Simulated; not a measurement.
The numbers below are computed, except where a source is named.
Te50+, configuration [He]. Level of theory: scalar-relativistic Kohn-Sham, BLYP, spin-polarised, spherical densities, finite nucleus; Fermi nuclear charge, rms radius 4.7423 fm (a radial shooting solver on a logarithmic mesh with Libxc functionals).

Normalised radial functions P(r) = r R(r), r in bohr:

r	1s	2s
0.00156	1.3122	0.4642
0.001875	1.5304	0.5408
0.002272	1.7907	0.6317
0.002753	2.0860	0.7342
0.003336	2.4172	0.8483
0.004042	2.7831	0.9729
0.004858	3.1625	1.0998
0.005886	3.5809	1.2360
0.007132	4.0092	1.3691
0.008642	4.4278	1.4889
0.01047	4.8100	1.5811
0.01259	5.1106	1.6259
0.01525	5.3175	1.6045
0.01848	5.3744	1.4871
0.02239	5.2442	1.2462
0.02713	4.9039	0.8594
0.03261	4.3822	0.3425
0.03951	3.6673	-0.3366
0.04788	2.8475	-1.1124
0.05801	2.0192	-1.8989
0.07029	1.2829	-2.5750
0.08517	0.7136	-3.0089
0.1024	0.3498	-3.1035
0.124	0.1376	-2.8458
0.1503	0.0431	-2.3052
0.1821	0.0103	-1.6062
0.2207	0.0017	-0.8924
0.2652	0.0002	-0.4091
0.3214	0.0000	-0.1402
0.3894	0.0000	-0.0351

1s: eigenvalue -36945 eV, 0 radial nodes, <r> = 0.0276 bohr, 90 % of the charge inside 0.0496 bohr. 2s (empty): eigenvalue -9275.9 eV, 1 radial node at r = 0.0361 bohr, <r> = 0.115 bohr, 90 % of the charge inside 0.176 bohr.

Timing: the calculation behind this took 0.05 s on one thread (processor not recorded).
